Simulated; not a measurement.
Reactions of `[BH2][AlH][N](C)[SiH3]`.

Isolated molecules relaxed with PBE0-D4/def2-TZVP; ΔE leaves out vibrations. CCSD(T)/CBS adds triple-zeta CCSD(T) − MP2 to the extrapolated MP2 energy (def2 sets, frozen cores). This one scheme is used for every species. Each species was taken in one conformer, which may not be the lowest.

Problem. Order these by ΔE at CCSD(T)/CBS, lowest first. (Best estimate.)
A. `[BH2][AlH][N](C)[SiH3]` + `BO` → `B[O][AlH][BH2]` + `CN[SiH3]`
B. `[BH2][AlH][N](C)[SiH3]` + CH₄ → `[BH2][AlH][CH3]` + `CN[SiH3]`
C. `[BH2][AlH][N](C)[SiH3]` + `BO` → `[BH2][AlH][BH]O` + `CN[SiH3]`

Solution. A (-36.9 kJ/mol), B (+111.0 kJ/mol), C (+140.8 kJ/mol).

Largest T1 diagnostic: 0.014, for `[BH2][AlH][BH]O`.

Wall times of runs on species here: PBE0-D4/def2-TZVP vibrational analysis (6 runs), 1.7 s to 2.8 min each. They ran on 2 threads of various Arm Neoverse and Intel Xeon processors (where recorded). Some shared hosts; development build.
